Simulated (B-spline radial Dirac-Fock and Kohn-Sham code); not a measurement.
The computed values come from a radial B-spline solver: Dirac-Fock (average of configuration) total-energy differences with a finite nucleus, the Breit interaction including its frequency dependence, and self-energy and vacuum-polarisation corrections. The model has no electron correlation.

**Question.** Identify the element and charge state from the binding energies below (tabulated ground configuration; the least bound level is included).

| level | binding energy (eV) |
| --- | --- |
| K | 70720.1 |
| L1 | 13314.1 |
| M2 | 3771.6 |
| M5 | 3001.8 |
| N2 | 1554.2 |
| N3 | 1469.1 |
| N4,5 | 1286.3 |

**Answer.** W³¹⁺: Z = 74 with 43 electrons, [Kr] 4d7. The hydrogen-like estimate √(E/Ry) = 72.1 for the K level lies 1.9 below Z (screening lowers it, relativity raises it); the outermost level, at 1286.3 eV, fixes the charge.

**Question.** An atom or ion in its tabulated ground configuration has these computed binding energies (the last is its least bound level). Which is it?

| level | binding energy (eV) |
| --- | --- |
| K | 4087.5 |
| L1 | 488.2 |
| L2 | 399.0 |
| M1 | 91.09 |
| M2,3 | 67.05 |

**Answer.** Ca³⁺: Z = 20 with 17 electrons, [Ne] 3s2 3p5. The hydrogen-like estimate √(E/Ry) = 17.3 for the K level lies 2.7 below Z; the outermost level, at 67.05 eV, fixes the charge.

**Question.** Identify the element and charge state from the binding energies below (tabulated ground configuration; the least bound level is included).

| level | binding energy (eV) |
| --- | --- |
| L2 | 15799.1 |
| L3 | 13506.1 |
| M4 | 2776.2 |
| N2 | 899.4 |
| O1 | 251.9 |
| O2 | 203.7 |
| O4,5 | 106.0 |

**Answer.** Bi⁶⁺: Z = 83 with 77 electrons, [Xe] 4f14 5d9.

**Question.** An atom or ion in its tabulated ground configuration has these computed binding energies (the last is its least bound level). Which is it?

```
level  binding energy (eV)
   1s             103220.5
   2s              24475.5
2p1/2              23875.9
2p3/2              21213.5
```

**Answer.** At⁷⁵⁺: Z = 85 with 10 electrons, [He] 2s2 2p6. The hydrogen-like estimate √(E/Ry) = 87.1 for the K level lies 2.1 above Z (screening lowers it, relativity raises it); the outermost level, at 21213.5 eV, fixes the charge.
